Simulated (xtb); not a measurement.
C$_{6}$H$_{13}$O$_{3}$, charge -1, singlet, geometry from GFN2-xTB of the parent state (a state made from the parent by changing its charge); xtb with GFN2-xTB.

xtb was given this input:
```
$ xtb mol.xyz --gfn 2 --chrg -1 --uhf 0 --json

# file mol.xyz
22

C      3.95458458     0.54005173    -0.81426712
O      3.29792334    -0.57265350    -0.38070668
C      1.89713087    -0.51733289    -0.42104482
C      1.34177247     0.39623132     0.69245898
O     -0.03291691     0.64742175     0.57505320
C     -0.86611075    -0.41172288     0.99382332
C     -2.31785136     0.00564987     0.78912803
O     -2.69696075    -0.29665777    -0.53153265
C     -3.98335874     0.16411432    -0.85195788
H      5.02065834     0.43022957    -0.80922714
H      3.46792314     1.18958572    -1.52169950
H      1.54282694    -0.13816912    -1.38924016
H      1.55389367    -1.54621178    -0.28827200
H      1.58253291    -0.03664954     1.67449105
H      1.83172198     1.37115222     0.60795202
H     -0.68199352    -0.63029977     2.05681713
H     -0.68348550    -1.31910175     0.40591165
H     -2.40591963     1.08491275     0.97854974
H     -2.96680410    -0.53149007     1.49921393
H     -4.04986877     1.25548999    -0.76307065
H     -4.17069644    -0.12835266    -1.88287971
H     -4.74215675    -0.28792824    -0.19990064
```

Write the output that xtb gives for this input, abridged.


```
   ID    Z sym.   atoms
    1    6 C      1, 3, 4, 6, 7, 9
    2    8 O      2, 5, 8
    3    1 H      10-22

           -------------------------------------------------
          |                Calculation Setup                |
           -------------------------------------------------

           -------------------------------------------------
          |                 G F N 2 - x T B                 |
           -------------------------------------------------

          ...................................................
          :                      SETUP                      :
          :.................................................:
          :  # basis functions                  49          :
          :  # atomic orbitals                  49          :
          :  # shells                           31          :
          :  # electrons                        56          :
          :  max. iterations                   250          :
          :  Hamiltonian                  GFN2-xTB          :
          :  restarted?                      false          :
          :  GBSA solvation                  false          :
          :  PC potential                    false          :
          :  electronic temp.          300.0000000     K    :
          :  accuracy                    1.0000000          :
          :  -> integral cutoff          0.2500000E+02      :
          :  -> integral neglect         0.1000000E-07      :
          :  -> SCF convergence          0.1000000E-05 Eh   :
          :  -> wf. convergence          0.1000000E-03 e    :
          :  Broyden damping             0.4000000          :
          :  net charge                         -1          :
          :  unpaired electrons                  0          :
          ...................................................

 iter      E             dE          RMSdq      gap      omega  full diag
   1    -31.8177954 -0.318178E+02  0.503E+00    8.01       0.0  T
   2    -31.9734440 -0.155649E+00  0.266E+00    4.09       1.0  T
   3    -31.9758369 -0.239292E-02  0.132E+00    2.67       1.0  T
   4    -31.9762725 -0.435584E-03  0.166E-01    1.68       1.0  T
   5    -31.9763388 -0.662355E-04  0.731E-02    1.87       1.0  T
   6    -31.9763445 -0.573756E-05  0.260E-02    1.88       1.0  T
   7    -31.9763460 -0.153300E-05  0.572E-03    1.88       3.7  T
   8    -31.9763461 -0.102629E-06  0.241E-03    1.89       8.9  T
   9    -31.9763461 -0.156035E-07  0.101E-03    1.88      21.1  T
  10    -31.9763461 -0.221831E-08  0.348E-04    1.88      61.3  T
  11    -31.9763461 -0.225182E-09  0.127E-04    1.88     167.8  T

   *** convergence criteria satisfied after 11 iterations ***

         :::::::::::::::::::::::::::::::::::::::::::::::::::::
         ::                     SUMMARY                     ::
         :::::::::::::::::::::::::::::::::::::::::::::::::::::
         :: total energy             -31.688409428513 Eh    ::
         :: gradient norm              0.182720415389 Eh/a0 ::
         :: HOMO-LUMO gap              1.884447420751 eV    ::
         ::.................................................::
         :: SCC energy               -31.976376272580 Eh    ::
         :: -> isotropic ES            0.204635592587 Eh    ::
         :: -> anisotropic ES          0.005621021634 Eh    ::
         :: -> anisotropic XC          0.001526762608 Eh    ::
         :: -> dispersion             -0.014298083005 Eh    ::
         :: repulsion energy           0.287966844067 Eh    ::
         :: add. restraining           0.000000000000 Eh    ::
         :: total charge              -1.000000000000 e     ::
         :::::::::::::::::::::::::::::::::::::::::::::::::::::

           -------------------------------------------------
          |                Property Printout                |
           -------------------------------------------------

    * Orbital Energies and Occupations

[...]
     3   6 C        3.704     0.107    18.968     6.227
     4   6 C        3.696     0.071    19.555     6.326
     5   8 O        1.701    -0.330    19.527     5.966
     6   6 C        3.697     0.087    19.297     6.283
     7   6 C        3.706     0.085    19.302     6.280
     8   8 O        1.702    -0.303    19.046     5.892
     9   6 C        3.656     0.045    20.105     6.436
    10   1 H        0.926    -0.150     7.688     4.336
    11   1 H        0.926    -0.178     9.309     4.771
    12   1 H        0.923    -0.007     3.180     2.789
    13   1 H        0.924    -0.029     3.610     2.971
    14   1 H        0.923    -0.003     3.111     2.759
    15   1 H        0.924     0.066     2.134     2.284
    16   1 H        0.923     0.012     2.854     2.642
    17   1 H        0.924     0.041     2.438     2.442
    18   1 H        0.923     0.036     2.502     2.474
    19   1 H        0.923     0.007     2.947     2.685
    20   1 H        0.924     0.027     2.631     2.537
    21   1 H        0.925     0.054     2.265     2.354
    22   1 H        0.924     0.017     2.774     2.605

 Mol. C6AA /au·bohr⁶  :       4250.820495
 Mol. C8AA /au·bohr⁸  :      86012.564485
 Mol. α(0) /au        :         96.905248

Wiberg/Mayer (AO) data.
largest (>0.10) Wiberg bond orders for each atom

 ---------------------------------------------------------------------------
     #   Z sym  total        # sym  WBO       # sym  WBO       # sym  WBO
 ---------------------------------------------------------------------------
     1   6 C    2.815 --    10 H    0.957    11 H    0.950     2 O    0.861
     2   8 O    1.999 --     3 C    1.045     1 C    0.861
     3   6 C    3.988 --     2 O    1.045    13 H    0.970    12 H    0.959
                             4 C    0.957
     4   6 C    3.924 --    14 H    0.970    15 H    0.962     5 O    0.960
                             3 C    0.957
     5   8 O    2.064 --     6 C    1.000     4 C    0.960
     6   6 C    3.970 --     5 O    1.000     7 C    0.996    16 H    0.965
                            17 H    0.964
     7   6 C    3.957 --     6 C    0.996     8 O    0.986    19 H    0.967
                            18 H    0.966
     8   8 O    2.078 --     9 C    1.003     7 C    0.986
     9   6 C    3.960 --     8 O    1.003    21 H    0.981    22 H    0.977
                            20 H    0.976
    10   1 H    0.977 --     1 C    0.957
    11   1 H    0.968 --     1 C    0.950
    12   1 H    1.000 --     3 C    0.959
    13   1 H    0.999 --     3 C    0.970
    14   1 H    1.000 --     4 C    0.970
    15   1 H    0.996 --     4 C    0.962
    16   1 H    1.000 --     6 C    0.965
    17   1 H    0.998 --     6 C    0.964
    18   1 H    0.999 --     7 C    0.966
    19   1 H    1.000 --     7 C    0.967
    20   1 H    0.999 --     9 C    0.976
    21   1 H    0.997 --     9 C    0.981
    22   1 H    1.000 --     9 C    0.977
 ---------------------------------------------------------------------------

Topologies differ in total number of bonds
Writing topology from bond orders to xtbtopo.mol

molecular dipole:
                 x           y           z       tot (Debye)
 q only:       -6.672      -0.457       1.625
   full:       -7.019      -0.669       1.551      18.349
molecular quadrupole (traceless):
                xx          xy          yy          xz          yz          zz
 q only:      -43.470      -5.749      21.788      15.221       1.395      21.681
  q+dip:      -47.433      -7.887      22.390      11.284       0.818      25.043
   full:      -45.596      -7.648      21.686      11.494       0.211      23.910

           -------------------------------------------------
          | TOTAL ENERGY              -31.688409428513 Eh   |
          | GRADIENT NORM               0.182720415389 Eh/α |
          | HOMO-LUMO GAP               1.884447420751 eV   |
           -------------------------------------------------

normal termination of xtb
```
